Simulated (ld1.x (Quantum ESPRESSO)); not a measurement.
Which setting gave this result? (mendelevium, TM semilocal)

Base potential:

```
Element                 : mendelevium
Generator               : ld1.x (Quantum ESPRESSO) 7.5
Type                    : norm-conserving Troullier–Martins (semilocal form)
Functional              : PBE
Relativity              : scalar-relativistic
Frozen core             : [Rn]
Valence charge          : 15
Reference configuration : 5f13 6d1 7s1 7p0
Partial waves           : 7s (bound): rc 2.70 bohr; 7p (bound, empty): rc 4.20 bohr; 6d (bound): rc 3.40 bohr; 5f (bound): rc 0.85 bohr
Local potential         : the f channel
Core correction         : a·sin(br)/r model core, default radius (core density twice the valence density)
```

Cutoffs, loose and tight: the cutoffs (Ry, on a coarse ladder) from which the occupation-weighted sum of valence levels, in a spherical-Bessel basis at the reference potential, stays within 10 and 1 mRy of its value at 400 Ry. They do not see the model core or the augmentation charge, which bear on the density cutoff. Test errors are all-electron minus pseudo excitation energies from the reference, over the configurations 5f13 6d0 7s2 7p0; 5f13 6d0 7s1 7p0; 5f13 6d0 7s0 7p0; 5f13 6d1 7s0 7p0; 5f12 6d1 7s1 7p0; 5f13 6d0.5 7s1.5 7p0; 5f12 6d1 7s2 7p0; variants that change the core or the reference have their own tests. The largest error is taken over the tests solved by every variant that gives reliable tests at all, those not shown here included: 5f13 6d0 7s0 7p0; 5f13 6d0 7s1 7p0; 5f13 6d0 7s2 7p0; 5f13 6d0.5 7s1.5 7p0; 5f13 6d1 7s0 7p0.

Only the scale of all radii but the core radius (base = 1) is moved (1 further runs of the sweep failed or gave no value and are left out):

| scale of all radii but the core radius (base = 1) | bound ghosts | largest test error (meV) | median size of the test errors |
| --- | --- | --- | --- |
| 0.83 | none | -71 | 5.0 meV |
| 0.91 | none | -74 | 6.0 meV |
| 0.96 | none | -74 | 7.1 meV |
| 1.11 | none | -66 | 9.5 meV |
| 1.18 | none | -61 | 10.9 meV |
| 1.25 | none | -54 | 13.3 meV |
| 1.32 | none | -51 | 24.2 meV |
| 1.37 | none | -47 | 27.4 meV |

One more run gave bound ghosts: none; largest test error (meV): -70; median size of the test errors: 8.4 meV. Which value of the scale of all radii but the core radius (base = 1) was used?

1.05. The median size of the test errors moves one way along this sweep, from 5.0 meV at 0.83 to 27.4 meV at 1.37, which places the run between 0.96 and 1.11.

Run times: 10 timed runs behind this took 2.5 to 2.6 s of wall time each (median 2.5 s), on one thread (processor not recorded).
